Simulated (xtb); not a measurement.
CN, charge +1, singlet, at a GFN2-xTB geometry (a state made from the parent by changing its charge). Base run: GFN2-xTB (xtb 6.7.1).

The xtb input:
```
$ xtb mol.xyz --gfn 2 --chrg 1 --json

# file mol.xyz
2

C     -0.00000000    -0.00000000    -0.59337256
N      0.00000000     0.00000000     0.50860505
```

Variants of this job, named by their change:

```
change               ΔE vs base (kJ/mol)  HOMO-LUMO gap (eV)  G_solv (kcal/mol)  SCF cycles
-------------------  -------------------  ------------------  -----------------  ----------
base                                0.00                3.28                  -          11
etemp = 3000                       -0.28                3.28                  -          11
alpb = acetone                    -260.9                3.28             -62.38          12
alpb = ether                      -254.7                3.29             -60.95          12
acc = 0.1                           0.00                3.28                  -          14
alpb = acetonitrile               -277.3                3.28             -66.33          12
file = coord                        0.00                3.28                  -          11
acc = 1000                          0.00                3.28                  -           9
acc = 30                            0.00                3.28                  -          10
```

ALPB and GBSA are two models with their own fitted parameters for each solvent, which aren't always the measured dielectric constant.
